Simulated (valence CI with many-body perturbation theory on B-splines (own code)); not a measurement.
**Mt⁷⁷⁺: electric-dipole lines**

Method: relativistic CI+MBPT: four valence electrons over a frozen Dirac-Fock core [Ar] 3d10, radial functions for each j: 11 s, 11 p, 10 d, 8 f, 5 g, 2 h, with the one-electron correlation potential Σ1, the two-electron term Σ2, the three-electron term Σ3, Breit, model QED; selected CI, second order for the rest, scaled by the run's own slope (own B-spline code, finite nucleus).

The last digits are not significant, and no measured levels were compared; by estimate large intervals hold to a few tenths of a per cent, small ones and those within an open d or f shell to about a per cent. Among the levels kept, up to 590 cm⁻¹ of a level comes from second order outside the variational space, and about a tenth of that is noise between levels of different J, which matters for small intervals.

Lines 101 to 150 of 564 in falling wavelength, among levels below 2746.8 eV, chosen from the strongest by gf and those to the six lowest levels. Wavelengths and rates use the calculated energies. Electric multipoles are in the length gauge, E1 and E2 with the static RPA response of the core. Weak lines are less certain than strong ones. Lines between different terms over intervals too small for the method are left out, as are lines whose strength nearly cancels. Where a level lies close to another of its J and parity, the split of strength between their lines is uncertain. The highest levels of a list are the least certain.

Levels are named by their leading jj configuration (3d3/2^4 stands for four electrons in 3d with j = 3/2), which in mixed levels can hold well under half, so a name can repeat and another be missing. Letters in brackets count levels of one name in rising energy.

| λ vac (Å) | Upper | Lower | A (s⁻¹) | log gf | Branch % |
| --- | --- | --- | --- | --- | --- |
| 36.32 | (4s^2 4d3/2 4f7/2) J=3 | (4s^2 4p3/2 4f5/2) J=2 | 1.16e+11 | -0.79 | 0.4 |
| 36.00 | (4s 4p1/2 4p3/2 4f7/2) J=4 [a] | (4s 4p1/2 4p3/2 4d5/2) J=3 [a] | 3.20e+11 | -0.25 | 7.2 |
| 35.99 | (4s^2 4p3/2 4f7/2) J=2 | (4s^2 4p3/2 4d5/2) J=1 | 4.63e+11 | -0.35 | 41.7 |
| 35.84 | (4s 4p1/2 4p3/2 4f7/2) J=2 [b] | (4s 4p1/2 4p3/2 4d5/2) J=1 [b] | 2.84e+11 | -0.56 | 9.5 |
| 35.78 | (4s 4p1/2 4p3/2 4f7/2) J=4 [b] | (4s 4p1/2 4p3/2 4d5/2) J=4 [b] | 1.41e+11 | -0.61 | 8.2 |
| 35.75 | (4s 4p1/2 4p3/2 4f7/2) J=2 [a] | (4s 4p1/2 4p3/2 4d5/2) J=1 [a] | 4.56e+11 | -0.36 | 18.9 |
| 35.74 | (4s 4p1/2 4p3/2 4f7/2) J=5 [b] | (4s 4p1/2 4p3/2 4d5/2) J=4 [b] | 2.61e+11 | -0.26 | 27.1 |
| 35.72 | (4s 4p1/2^2 4f7/2) J=3 | (4s 4p1/2^2 4d5/2) J=2 | 6.00e+11 | -0.09 | 64.9 |
| 35.71 | (4s 4p1/2 4p3/2 4f7/2) J=2 [c] | (4s 4p1/2 4p3/2 4d5/2) J=1 [c] | 3.14e+11 | -0.52 | 2.1 |
| 35.51 | (4s 4p1/2 4p3/2 4f7/2) J=3 [b] | (4s 4p1/2 4p3/2 4d5/2) J=2 [b] | 4.00e+11 | -0.28 | 17.6 |
| 35.47 | (4s 4p1/2 4p3/2 4f7/2) J=3 [d] | (4s 4p1/2 4p3/2 4d5/2) J=2 [c] | 3.31e+11 | -0.36 | 1.5 |
| 35.33 | (4s^2 4p1/2 4f7/2) J=4 | (4s^2 4p1/2 4d5/2) J=3 | 6.30e+11 | 0.03 | 99.9 |
| 35.33 | (4s 4p1/2 4p3/2 4f7/2) J=4 [b] | (4s 4p1/2 4p3/2 4d5/2) J=3 [b] | 3.31e+11 | -0.25 | 19.2 |
| 35.24 | (4s 4p1/2 4p3/2 4f7/2) J=3 [a] | (4s 4p1/2 4p3/2 4d5/2) J=2 [a] | 4.49e+11 | -0.23 | 9.8 |
| 35.17 | (4s^2 4p1/2 4f7/2) J=3 | (4s^2 4p1/2 4d5/2) J=2 | 7.42e+11 | -0.02 | 92.5 |
| 35.13 | (4s^2 4d3/2 4f7/2) J=2 | (4s^2 4d3/2 4d5/2) J=1 | 4.97e+11 | -0.34 | 1.6 |
| 35.10 | (4s^2 4d3/2 4f7/2) J=3 | (4s^2 4d3/2 4d5/2) J=2 | 2.76e+11 | -0.45 | 0.9 |
| 34.99 | (4s 4p1/2^2 4f7/2) J=4 | (4s 4p1/2^2 4d5/2) J=3 | 5.71e+11 | -0.03 | 81.2 |
| 34.91 | (4s 4p1/2 4p3/2 4f7/2) J=4 [c] | (4s 4p1/2 4p3/2 4d5/2) J=4 [c] | 6.92e+10 | -0.94 | 0.5 |
| 34.88 | (4s 4p1/2 4p3/2 4f7/2) J=5 [c] | (4s 4p1/2 4p3/2 4d5/2) J=4 [c] | 3.88e+11 | -0.11 | 2.5 |
| 34.87 | (4s 4p1/2 4p3/2 4f7/2) J=3 [b] | (4s 4p1/2 4p3/2 4d5/2) J=3 [b] | 2.29e+11 | -0.53 | 10.1 |
| 34.87 | (4s^2 4p3/2 4f7/2) J=3 | (4s^2 4p3/2 4d5/2) J=2 | 6.43e+11 | -0.09 | 74.1 |
| 34.80 | (4s 4p1/2 4p3/2 4f7/2) J=2 [b] | (4s 4p1/2 4p3/2 4d5/2) J=2 [b] | 3.57e+11 | -0.49 | 12.0 |
| 34.66 | (4s 4p1/2 4p3/2 4f7/2) J=2 [c] | (4s 4p1/2 4p3/2 4d5/2) J=1 [b] | 1.43e+11 | -0.89 | 0.9 |
| 34.63 | (4s^2 4d3/2 4f7/2) J=4 | (4s^2 4d3/2 4d5/2) J=3 | 3.96e+11 | -0.19 | 1.2 |
| 34.58 | (4s 4p1/2 4p3/2 4f7/2) J=4 [c] | (4s 4p1/2 4p3/2 4d5/2) J=3 [c] | 1.71e+11 | -0.56 | 1.2 |
| 34.50 | (4s 4p1/2 4p3/2 4f7/2) J=3 [c] | (4s 4p1/2 4p3/2 4d5/2) J=3 [c] | 1.33e+11 | -0.78 | 0.8 |
| 34.36 | (4s 4p1/2 4p3/2 4f7/2) J=4 [d] | (4s 4p1/2 4p3/2 4d5/2) J=3 [c] | 5.81e+11 | -0.03 | 2.4 |
| 34.33 | (4s 4p1/2 4p3/2 4f5/2) J=3 [e] | (4s 4p1/2 4p3/2 4d5/2) J=2 [a] | 9.81e+10 | -0.92 | 0.4 |
| 34.17 | (4s^2 4d3/2 4f7/2) J=3 | (4s^2 4d3/2 4d5/2) J=3 | 1.04e+11 | -0.89 | 0.4 |
| 34.17 | (4s^2 4d3/2 4f7/2) J=5 | (4s^2 4d3/2 4d5/2) J=4 | 4.64e+11 | -0.05 | 1.6 |
| 34.06 | (4s 4p1/2 4p3/2 4f7/2) J=6 | (4s 4p1/2 4p3/2 4d5/2) J=5 | 6.54e+11 | 0.17 | 91.5 |
| 33.95 | (4s^2 4p3/2 4f7/2) J=5 | (4s^2 4p3/2 4d5/2) J=4 | 8.66e+11 | 0.22 | 99.2 |
| 33.92 | (4s 4p1/2 4p3/2 4f7/2) J=2 [a] | (4s 4p1/2 4p3/2 4d5/2) J=2 [a] | 2.12e+11 | -0.74 | 8.8 |
| 33.91 | (4s 4p1/2 4p3/2 4f7/2) J=4 [c] | (4s 4p1/2 4p3/2 4d5/2) J=4 [b] | 9.38e+10 | -0.84 | 0.7 |
| 33.89 | (4s 4p1/2 4p3/2 4f7/2) J=5 [a] | (4s 4p1/2 4p3/2 4d5/2) J=4 [a] | 7.85e+11 | 0.17 | 80.1 |
| 33.89 | (4s 4p1/2 4p3/2 4f7/2) J=5 [c] | (4s 4p1/2 4p3/2 4d5/2) J=4 [b] | 2.94e+11 | -0.25 | 1.9 |
| 33.87 | (4s 4p1/2^2 4d5/2) J=3 | (4s^2 4p1/2 4d3/2) J=2 | 5.58e+08 | -3.17 | 0.0 |
| 33.73 | (4s^2 4p3/2 4f7/2) J=4 | (4s^2 4p3/2 4d5/2) J=4 | 1.92e+11 | -0.53 | 13.2 |
| 33.63 | (4s 4p1/2 4p3/2 4f7/2) J=5 [b] | (4s 4p1/2 4p3/2 4d5/2) J=5 | 2.08e+11 | -0.41 | 21.6 |
| 33.57 | (4s^2 4p3/2 4f7/2) J=2 | (4s^2 4p3/2 4d5/2) J=2 | 2.84e+11 | -0.62 | 25.6 |
| 33.30 | (4s 4p1/2 4p3/2 4f7/2) J=4 [d] | (4s 4p1/2 4p3/2 4d5/2) J=3 [b] | 9.13e+10 | -0.86 | 0.4 |
| 33.28 | (4s 4p1/2 4p3/2 4f7/2) J=4 [a] | (4s 4p1/2 4p3/2 4d5/2) J=4 [a] | 1.72e+11 | -0.59 | 3.9 |
| 32.62 | (4s 4p1/2^2 4d5/2) J=2 | (4s^2 4p1/2 4d3/2) J=2 | 1.90e+09 | -2.82 | 0.1 |
| 29.99 | (4s 4p1/2 4d5/2^2) J=2 [a] | (4s 4p1/2 4p3/2 4d5/2) J=1 [c] | 1.88e+11 | -0.90 | 4.6 |
| 29.63 | (4s 4p1/2 4p3/2 4d5/2) J=1 [a] | (4s 4p1/2 4p3/2^2) J=1 [b] | 3.15e+11 | -0.90 | 12.5 |
| 29.42 | (4s 4p1/2 4d5/2^2) J=4 [a] | (4s 4p1/2 4p3/2 4d5/2) J=3 [c] | 4.86e+11 | -0.25 | 10.6 |
| 29.33 | (4s 4p1/2 4d3/2 4d5/2) J=3 [c] | (4s 4p1/2 4p3/2 4d3/2) J=2 [d] | 1.42e+11 | -0.89 | 0.4 |
| 29.31 | (4s^2 4d3/2 4f7/2) J=3 | (4s 4p1/2 4p3/2 4d5/2) J=2 [d] | 2.71e+11 | -0.61 | 0.9 |
| 29.26 | (4s 4p1/2 4d5/2^2) J=3 [a] | (4s 4p1/2 4p3/2 4d5/2) J=2 [c] | 7.06e+11 | -0.20 | 17.4 |

Run time: the calculation behind this took 2.8 min (wall time) on one thread of AMD EPYC 7R43 (Zen 3). The host was shared, so the time is rough.
